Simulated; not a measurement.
Kinetic energies: the exact non-interacting value of the Kohn-Sham orbitals and orbital-free approximations, in hartree. Species: Cm+ [Rn] 5f7 7s2; Sr10+ [Ar] 3d10. All-electron calculation, non-relativistic Kohn-Sham, exchange-only B88, spin-polarised, spherical densities, point nucleus. Program: a radial shooting solver on a logarithmic mesh with Libxc functionals. Every spin shell is full or empty, so the densities are truly spherical. Functionals are evaluated on that one density, not self-consistently.

[
 {"functional": "exact", "Cm+": "28392.7", "Sr10+": "3101.38"},
 {"functional": "Thomas-Fermi", "Cm+": "27161", "Sr10+": "2921.6"},
 {"functional": "von Weizsacker", "Cm+": "9452.4", "Sr10+": "1429.6"},
 {"functional": "TF + vW", "Cm+": "36613", "Sr10+": "4351.2"},
 {"functional": "TF + vW/9", "Cm+": "28211", "Sr10+": "3080.5"},
 {"functional": "TF + vW/5", "Cm+": "29052", "Sr10+": "3207.5"},
 {"functional": "LC94", "Cm+": "28405", "Sr10+": "3103.5"},
 {"functional": "Thakkar", "Cm+": "28161", "Sr10+": "3087.0"},
 {"functional": "Pearson", "Cm+": "28173", "Sr10+": "3068.7"},
 {"functional": "LKT", "Cm+": "32615", "Sr10+": "3776.8"},
 {"functional": "PG1", "Cm+": "31679", "Sr10+": "3636.7"},
 {"functional": "DePristo-Kress", "Cm+": "28339", "Sr10+": "3099.8"},
 {"functional": "Ernzerhof", "Cm+": "28265", "Sr10+": "3092.0"}
]

Cost: of two timed runs behind this, the shorter took 0.22 s of wall time and the longer 0.5 s, on one thread (processor not recorded).
